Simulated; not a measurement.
Kinetic energies: the exact non-interacting value of the Kohn-Sham orbitals and orbital-free approximations, as 100 (|E| - |E exact|)/|E exact|, negative where the magnitude is too small. Species: B2+ [He] 2s1; No2+ [Rn] 5f14; At2+ [Hg] 6p3; Bk4+ [Rn] 5f7. All-electron calculation, non-relativistic Kohn-Sham, exchange-only LDA, spin-polarised, spherical densities, point nucleus. Program: a radial shooting solver on a logarithmic mesh with Libxc functionals. Every spin shell is full or empty, so the densities are truly spherical. Functionals are evaluated on that one density, not self-consistently.

functional,B2+,No2+,At2+,Bk4+
exact (hartree),22.9460,32771.7,21251.7,29080.6
Thomas-Fermi,-9.99,-4.26,-4.52,-4.32
TF + vW,+85.02,+28.34,+30.15,+28.84
TF + vW/9,+0.56,-0.64,-0.66,-0.64
TF + vW/5,+9.01,+2.26,+2.42,+2.31
APBEK,+0.33,+0.05,+0.06,+0.06
Pearson,-3.95,-0.76,-0.81,-0.77
DePristo-Kress,-0.12,-0.20,-0.19,-0.19
Ernzerhof,+3.35,-0.45,-0.46,-0.45

Cost: 4 timed runs behind this took 0.11 to 0.49 s of wall time each, on one thread (processor not recorded).
